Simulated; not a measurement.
Reactions of `C[SiH](C)C#N`.

Isolated molecules relaxed with PBE0-D4/def2-TZVP; ΔE leaves out vibrations. CBS: MP2 limit from def2 TZ/QZ plus the TZ coupled-cluster correction, frozen cores. This one scheme is used for every species. DFT in def2-TZVPP. Elements past krypton have def2 core potentials. For Ga, Ge, W outer-core shells are correlated without core-valence functions, which leaves a few kJ/mol of doubt a bond. Scalar relativity is left out up to krypton. One conformer a species, not always the lowest.

| reaction | CCSD/CBS(def2) (eV) | PBE-D4 (eV) |
| --- | --- | --- |
| `C[SiH](C)C#N` + `FC([SiH3])S` → `CSC(F)[SiH3]` + `C[SiH2]C#N` | 0.54 | 0.52 |
| `C[SiH](C)C#N` + `[NH2][GaH2]` → `C[SiH](C)[NH][GaH2]` + `C#N` | -0.10 | -0.04 |
| `C[SiH](C)C#N` + `[OH][GeH]([OH])[F]` → `C[O][GeH]([OH])[F]` + `C[SiH2]C#N` | 1.10 | 1.08 |
| `C[SiH](C)C#N` + `C[NH][AlH][F]` → `C[NH][Al]([CH3])[F]` + `C[SiH2]C#N` | 0.03 | 0.02 |
| `C[SiH](C)C#N` + ethanol → `CCOC#N` + `C[SiH2]C` | 1.30 | 1.04 |
| `C[SiH](C)C#N` + silanol → `C[SiH](C)O[SiH3]` + `C#N` | -0.71 | -0.57 |
| `C[SiH](C)C#N` + silanol → `N#CO[SiH3]` + `C[SiH2]C` | 1.45 | 1.20 |
| `C[SiH](C)C#N` + `[OH][W]([F])(=[S])=[S]` → `C[O][W]([F])(=[S])=[S]` + `C[SiH2]C#N` | 0.93 | 0.88 |
| `C[SiH](C)C#N` + `BN[SiH2]C` → `BN([SiH2]C)[SiH](C)C` + `C#N` | 0.00 | 0.05 |

Problem. Give the CCSD(T)/CBS values in the same order. (Estimate.)

Solution. The program gave: 0.54, -0.11, 1.10, 0.03, 1.28, -0.69, 1.45, 0.92, -0.03 eV.

Largest T1 diagnostic: 0.022, for `[OH][W]([F])(=[S])=[S]`.

Wall times of runs on species here (3 to 21 atoms): PBE-D4/def2-TZVPP single point (21 runs), 0.35 to 9.5 s each on 2 to 8 threads, plus one NVIDIA H100 GPU for 3 of the runs; PBE0-D4/def2-TZVP vibrational analysis (17 runs), 3.6 s to 4.5 min each on 2 to 8 threads, plus one NVIDIA H100 GPU for one of the runs. They ran on various AMD EPYC and Arm Neoverse processors (where recorded). Some hosts and some GPUs were shared, so the times are rough. The program was a development build.
